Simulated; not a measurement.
Consider the ligand exchange at the Si–C bond: `C[SiH2]C[SiH2]O` + `[SH][GeH3]` → `O[SiH2][S][GeH3]` + `C[SiH2]C`.

Gas-phase electronic energies from the program, PBE0-D4/def2-TZVP geometries. CCSD(T)/CBS is the MP2 limit (def2-TZVPP, def2-QZVPP) plus CCSD(T) − MP2 in def2-TZVPP, frozen cores. DFT in def2-TZVPP. For Ge outer-core shells are correlated without core-valence functions, which leaves a few kJ/mol of doubt a bond. Scalar relativity is left out up to krypton. One conformer a species, not always the lowest.

Is it downhill or uphill in electronic energy at CCSD(T)/CBS, and by how much? (Estimate.)

Computed: Downhill: ΔE = -65.5 kJ/mol.

What do these levels give: PBE-D4, r2SCAN, PBE0, MP2/def2-QZVPP, MP2/CBS(def2), CCSD/CBS(def2)? (Estimate.)

The calculation gave: PBE-D4 -67.3, r2SCAN -68.4, PBE0 -67.0, MP2/def2-QZVPP -68.5, MP2/CBS(def2) -70.1, CCSD/CBS(def2) -64.5 kJ/mol.

Largest T1 diagnostic among the species: 0.012.

Wall-clock times of runs on species here: PBE0-D4/def2-TZVP vibrational analysis (2 runs), 33 to 87 s each. They ran on 2 threads (processor not recorded). Development build of the program.
